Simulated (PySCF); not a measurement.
Al(H)2(Cl)(SH2) (AlClH₄S), SMILES S.[AlH2][Cl] (of its parts, which are bonded in the computed structure), neutral, multiplicity 1. Atoms are numbered in the order given.

```xyz
7

Al    -1.0515     0.3087     0.0000
H     -1.7690     0.0946     1.3874
H     -1.7690     0.0946    -1.3874
Cl     0.5930     1.6864     0.0000
S      0.3018    -1.8680     0.0000
H      1.1488    -1.4910     0.9746
H      1.1488    -1.4910    -0.9746
```

Geometry optimised at B3LYP-D3(BJ)/def2-TZVP.

All values below come from HF/pcSseg-2 (PySCF).

GIAO shieldings, no solvent; atoms alike by connectivity are averaged. δ = σ(ref) − σ: ¹H against TMS (σ = 31.98 ppm); ³⁵Cl against HCl (σ = 947.2 ppm); ³³S against H2S (σ = 707.7 ppm), references at their B3LYP-D3(BJ)/def2-TZVP geometries, non-relativistic (without spin–orbit terms, shifts of atoms bonded to Cl or Br come out too high).

Computed chemical shifts:
| nucleus | atoms | count | δ (ppm) |
|---|---|---|---|
| ¹H | H2, H3 | 2 | 4.35 |
| ¹H | H6, H7 | 2 | 3.07 |
| ³⁵Cl | Cl4 | 1 | -60.6 |
| ³³S | S5 | 1 | 55.8 |
